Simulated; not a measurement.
The numbers below are computed, except where a source is named.
Pb V, configuration [Xe] 4f14 5d10.

Level of theory: Dirac Kohn-Sham, BLYP, spin-unpolarised, spherical densities, finite nucleus; Fermi nuclear charge, rms radius 5.5012 fm (a radial shooting solver on a logarithmic mesh with Libxc functionals).

Energy parts (hartree):
total: -20920.2115
kinetic: 24326.6229
electron-nucleus: -52807.7078
Hartree: 7950.9340
exchange-correlation: -390.0605

Orbitals (lengths in bohr, moments of r in powers of bohr):
orbital,occ.,eigenvalue (hartree),<r>,<r^4>
1s1/2,2,-3232.739,0.01606,3.540e-07
2s1/2,2,-579.0113,0.06692,0.00005072
2p1/2,2,-556.3834,0.05487,0.00002986
2p3/2,4,-475.9056,0.06379,0.00004819
3s1/2,2,-140.1255,0.1740,0.001831
3p1/2,2,-129.8504,0.1644,0.001585
3p3/2,4,-111.8959,0.1807,0.002253
3d3/2,4,-94.90016,0.1570,0.001476
3d5/2,6,-91.07858,0.1619,0.001640
4s1/2,2,-32.88666,0.3842,0.04012
4p1/2,2,-28.42866,0.3853,0.04229
4p3/2,4,-24.03205,0.4198,0.05921
4d3/2,4,-16.74451,0.4246,0.06835
4d5/2,6,-15.92385,0.4356,0.07554
5s1/2,2,-6.79151,0.8536,0.9581
4f5/2,6,-6.48915,0.4507,0.1158
4f7/2,8,-6.30414,0.4570,0.1224
5p1/2,2,-5.26630,0.9110,1.292
5p3/2,4,-4.43995,1.001,1.892
5d3/2,4,-2.31822,1.240,5.086
5d5/2,6,-2.21816,1.280,5.775
6s1/2,0,-1.77096,2.036,30.30
6p1/2,0,-1.40548,2.309,50.55
6p3/2,0,-1.28787,2.500,68.41

The highest occupied level is 5d5/2 at -60.359 eV. The electron density at the nucleus is 2.737e+06 e/bohr^3. Summed over all electrons, <r^2> = 34.10 bohr^2, which gives a Langevin (diamagnetic) susceptibility term of -27 x 10^-6 cm^3/mol.

Timing: the calculation behind this took 0.16 s of wall time on one thread (processor not recorded).
